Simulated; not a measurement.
Reaction (formal exchange of groups at the Al–C bond): `CC/C=[CH]/[AlH2]` + `[SiH3][SiH2][GaH2]` → `[AlH2][SiH2][SiH2][GaH2]` + `C=CCC`

Computed with an electronic-structure code on PBE0-D4/def2-TZVP structures; ΔE is electronic, products minus reactants. CCSD(T)/CBS adds triple-zeta CCSD(T) − MP2 to the extrapolated MP2 energy (def2 sets, frozen cores). DFT in def2-TZVPP. B3LYP here is the variant with VWN-RPA as its local correlation; programs differ in this. For Ga outer-core shells are correlated without core-valence functions, which leaves a few kJ/mol of doubt a bond. Scalar relativity is left out up to krypton. One conformer a species, not always the lowest.

| level | ΔE (kcal/mol) |
| --- | --- |
| PBE-D4 | -3.8 |
| ωB97M-V | 0.8 |
| B2PLYP | 0.2 |
| B3LYP | -0.4 |

Problem. What does CCSD(T)/CBS give? (Best estimate.)

Solution. The program gave: -1.0 kcal/mol. The listed levels differ from it by -2.8, 1.8, 1.2, 0.6 kcal/mol.

Largest T1 diagnostic among the species: 0.014.

In def2-TZVPP, CCSD(T) changes the Hartree–Fock value by −2.6 kcal/mol (the triples alone add −0.2 kcal/mol) and MP2 changes it by −1.0 kcal/mol.

CCSD(T)/CBS has its own doubt, a few kJ/mol and more with outer-core shells, so smaller differences from it don't rank the levels.

Wall-clock times of runs on species here (10 to 14 atoms): PBE-D4/def2-TZVPP single point (4 runs), 1.9 to 4 s each; CCSD(T)/def2-TZVPP single point (4 runs), 93 s to 4.4 min each. They ran on 2 to 4 threads of Arm Neoverse V1 or Arm Neoverse V2 (where recorded). Some hosts were shared, so the times are rough. The program was a development build.
